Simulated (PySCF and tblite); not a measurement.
C₆H₁₁Br, numbered as in [Br:1][CH:2]1[CH2:3][CH2:4][CH2:5][CH2:6][CH2:7]1. Conformers came from 150 starts (ETKDG and KDG, MMFF94s, GFN2-xTB); geometries are GFN2-xTB. Energies: PBE0-D3(BJ)/pcSseg-1 (IEF-PCM, chloroform), with GFN2-xTB thermal terms (modes under about 100 cm⁻¹ blended into free rotors). Symmetry numbers and mirror images are counted. Conformers within 2.5 kcal/mol (GFN2-xTB free energy) were kept, 4 at most. GIAO shieldings: PBE0/pcSseg-1 (IEF-PCM, chloroform). Shifts are against TMS (¹H), TMS (¹³C) at the same level. Run with PySCF (density fitting) and tblite.

The 6-ring runs over atoms 2–3–4–5–6–7.

Two conformers hold nearly all the population. I: 6-ring chair (Br1 axial); δ(H2) = 4.92 ppm. II: 6-ring chair (all substituents equatorial); δ(H2) = 4.17 ppm. The average over the ensemble at 298.15 K is 4.49 ppm.

**Question.** What populations and free-energy difference follow from a two-state model?

**Answer.** p(I) = (4.49 − 4.17)/(4.92 − 4.17) = 0.43, so K = p(II)/p(I) = 1.34 and G(II) − G(I) = −RT ln K = -0.18 kcal/mol. The weights computed directly are 42.5 % and 57.5 %.

Spin–orbit effects of the heavy atoms on shieldings are missing.

Time and hardware: the run behind this (18 atoms in its input) took 75 s on one thread of Arm Neoverse V2. The host was shared with other jobs, which can slow a run.
